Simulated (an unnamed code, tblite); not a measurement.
Removing an electron: [Al(NMe2)H3]- (C₂H₉AlN⁻). Total charge -1; singlet. Geometry: PBE-D4/def2-SVPD. The unnamed code, gas phase; energy differences of separate SCF runs; the oxidised species was run as a doublet alone.

| atom | x (Å) | y (Å) | z (Å) |
| --- | --- | --- | --- |
| Al1 | -0.631 | -1.655 | 0.069 |
| N2 | 0.086 | 0.103 | 0.229 |
| C3 | -0.765 | 1.257 | 0.220 |
| C4 | 1.413 | 0.406 | -0.220 |
| H5 | -0.363 | 2.087 | 0.866 |
| H6 | -1.775 | 1.000 | 0.600 |
| H7 | -0.902 | 1.716 | -0.804 |
| H8 | 2.056 | -0.497 | -0.173 |
| H9 | 1.460 | 0.792 | -1.281 |
| H10 | 1.904 | 1.201 | 0.408 |
| H11 | -1.973 | -1.705 | 1.030 |
| H12 | 0.557 | -2.696 | 0.550 |
| H13 | -1.064 | -2.009 | -1.494 |

The xTB rows come from tblite.

| level | −HOMO (eV) | vertical IE (eV) | −LUMO (eV) | HOMO–LUMO gap (eV) | remarks |
| --- | --- | --- | --- | --- | --- |
| GFN1-xTB | 4.15 | 7.63 | -0.86 | 5.01 | – |
| GFN2-xTB | 4.43 | 7.68 | -1.66 | 6.09 | – |
| PBE-D4/def2-TZVPD | -0.08 | 2.76 | -3.00 | 2.93 | HOMO above zero (-1 singlet) |
| r2SCAN-D4/def2-TZVPD | 0.10 | 2.73 | -3.68 | 3.78 | – |
| PBE0-D4/def2-TZVPD | 1.11 | 2.89 | -3.54 | 4.65 | – |

  A HOMO above zero means that the electron is unbound at that level or that self-interaction error raises the level; the energy of removing that electron tells which. Raw xTB energy differences between charge states are shifted by several eV; the methods need an empirical correction for them.

Timing (inputs of 13 atoms), wall time on Arm Neoverse V2: r2SCAN-D4/def2-TZVPD single point in the unnamed code (2 runs), 3.8 to 7.5 s each on 4 threads. The times give a sense of scale. The hosts were shared, so the times are rough. The unnamed code was a development build.
